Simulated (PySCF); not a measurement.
**How methods differ on the ionisation energy of Md⁷⁴⁺**

Md⁷⁴⁺ [Ar] 3d9 (2D) → Md⁷⁵⁺ [Ar] 3d8 (3F), as a difference of total energies. All numbers are calculated (PySCF 2.14, scalar relativity by spin-free X2C-1e, in an uncontracted even-tempered set (17 s from 25 bohr⁻², ratio 2.5; 13 p from 32 bohr⁻², ratio 2.5; 7 d from 32 bohr⁻², ratio 2.5; 4 f from 130 bohr⁻², ratio 2.7; 3 g from 190 bohr⁻², ratio 2.7)). Correlated levels: outer shells: [Ne] frozen; virtual orbitals above 40 to 60 times the deepest correlated orbital energy dropped. The calculations carry no spin-orbit coupling.

```
                method  ionisation energy (eV)
                   UHF                  9742.0
                   LDA                  9740.0
                   PBE                  9738.7
                  PBE0                  9740.1
                r2SCAN                  9738.5
                B2PLYP                  9741.4
                revPBE                  9738.6
    MP2 (outer shells)                  9743.8
SCS-MP2 (outer shells)                  9743.6
```

Spin-orbit coupling is strong in these open shells (close to jj coupling). The scalar numbers leave it out and a first-order estimate fails, so it can dominate the gap to the real levels.

Breit and QED terms and the two-electron picture change are absent.

For comparison: 9620 ± 90 eV (theoretical estimate listed by NIST; NIST Atomic Spectra Database, ionization energies).
